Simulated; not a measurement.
Ionisation ladder of astatine, from At I to At XXII. Each ion is in the ground configuration listed by NIST, and IE = E(next ion) - E(this ion). Method: scalar-relativistic Kohn-Sham, exchange-only LDA, spin-polarised, spherical densities, point nucleus; open shells are filled with parallel spins first (spin-orbit coupling, left out, can overturn this in heavy ions); computed with a radial shooting solver on a logarithmic mesh with Libxc functionals.

species            configuration  IE, Delta-SCF (eV)  -e(HOMO) (eV)     HOMO  <r> HOMO (bohr)  IE, NIST (eV)       kind  error (eV)
At I                    [Hg] 6p5               8.896          5.371  6p down             2.68          9.318       exp.      -0.421
At II                   [Hg] 6p4              16.374         12.560  6p down             2.51          17.88  semi-emp.      -1.506
At III                  [Hg] 6p3              27.644         23.162    6p up             2.36          26.58  semi-emp.      +1.064
At IV                   [Hg] 6p2              36.927         32.235    6p up             2.27         39.650  semi-emp.      -2.723
At V                    [Hg] 6p1              46.501         41.709    6p up             2.18         50.390  semi-emp.      -3.889
At VI                       [Hg]              73.768         67.948       6s             1.78             72     theory      +1.768
At VII        [Xe] 4f14 5d10 6s1              87.237         81.202    6s up             1.74             85     theory      +2.137
At VIII           [Xe] 4f14 5d10              131.00         121.51       5d             1.09            130     theory        +0.9
At IX              [Xe] 4f14 5d9              150.48         140.72  5d down             1.06            149     theory        +1.5
At X               [Xe] 4f14 5d8              170.47         160.47  5d down             1.04            169     theory        +1.5
At XI              [Xe] 4f14 5d7              190.90         180.71  5d down             1.03            192     theory        -1.2
At XII             [Xe] 4f14 5d6              211.71         201.36  5d down             1.01            212     theory        -0.3
At XIII            [Xe] 4f14 5d5              239.54         228.60    5d up            0.992            236     theory        +3.5
At XIV             [Xe] 4f14 5d4              261.92         250.79    5d up            0.977            263     theory        -1.1
At XV              [Xe] 4f14 5d3              284.70         273.39    5d up            0.963            287     theory        -2.3
At XVI             [Xe] 4f14 5d2              307.83         296.37    5d up            0.949            311     theory        -3.2
At XVII            [Xe] 4f14 5d1              331.25         319.67    5d up            0.935            335     theory        -3.7
At XVIII               [Xe] 4f14              447.53         434.55       5p            0.822            452     theory        -4.5
At XIX    [Kr] 4d10 4f14 5s2 5p5              474.16         461.16  5p down            0.814            481     theory        -6.8
At XX     [Kr] 4d10 4f14 5s2 5p4              500.72         487.82  5p down            0.806            510     theory        -9.3
At XXI    [Kr] 4d10 4f14 5s2 5p3              534.40         520.88    5p up            0.800            540     theory        -5.6
At XXII   [Kr] 4d10 4f14 5s2 5p2              562.19         548.66    5p up            0.792            600     theory       -37.8

Reference values: NIST Atomic Spectra Database (exp. = measured, semi-emp. = semi-empirical, theory = theoretical value adopted there). Errors are taken from the NIST values before rounding. The ionisation energy per charge of the ion left behind rises most, in proportion, at At VI ([Hg]), from 9.300 to 12.295 eV. Against the entries that are not theoretical the mean signed error is -4.7 % and the largest -8.4 %. Open shells are spherical and high-spin; term and fine-structure splittings are not resolved. Spin-orbit splitting is averaged out at the scalar-relativistic level.

Time and hardware: 23 timed runs behind this needed 0.29 to 3.8 s of wall time each (median 0.31 s), on one thread (processor not recorded).
